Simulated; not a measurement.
Basis sets compared for Cu(CNMe)(SMe) (C3H6CuNS). The state is a singlet with charge 0. Geometry r2SCAN-D4/def2-SVP. The program on 4 threads of Arm Neoverse V1 on a shared host; times are rough, and most runs start from earlier orbitals.

```
atom   x (Å)   y (Å)   z (Å)
  C1   0.789   0.802   0.085
  C2   1.836   2.868  -1.058
  C3  -2.080  -2.887   0.748
 Cu4   0.060  -0.639   0.879
  N5   1.264   1.743  -0.438
  S6  -0.746  -2.342   1.888
  H7   2.707   3.211  -0.479
  H8   1.103   3.687  -1.113
  H9   2.166   2.615  -2.078
 H10  -2.854  -2.115   0.619
 H11  -2.557  -3.775   1.189
 H12  -1.689  -3.169  -0.242
```

No other spin state of charge 0 was run. Another isomer (singlet) lies 0.60 eV lower at PBE0-D4/def2-TZVP; other spin states weren't run for this one.

Binding counts from free atoms (C triplet, Cu doublet, N quartet, S triplet, H doublet) in the same basis, without a counterpoise term.

```csv
level,functions,energy (Eh),HOMO (eV),LUMO (eV),binding per atom (eV),wall time
PBE-D4/def2-SVP,135,-2210.2930,-3.91,-1.79,4.09,1.4 s
PBE0-D4/def2-SVP,135,-2210.3364,-4.88,-0.96,3.96,2.2 s
```

(1) Estimate the rows for PBE-D4/def2-TZVP (with forces), PBE0-D4/def2-TZVP.

Answers

(1) 
| level | functions | energy (Eh) | HOMO (eV) | LUMO (eV) | binding per atom (eV) | wall time |
| --- | --- | --- | --- | --- | --- | --- |
| PBE-D4/def2-TZVP (with forces) | 242 | -2210.8773 | -4.23 | -2.04 | 4.03 | 3.7 s |
| PBE0-D4/def2-TZVP | 242 | -2210.9070 | -5.16 | -1.18 | 3.91 | 5.5 s |
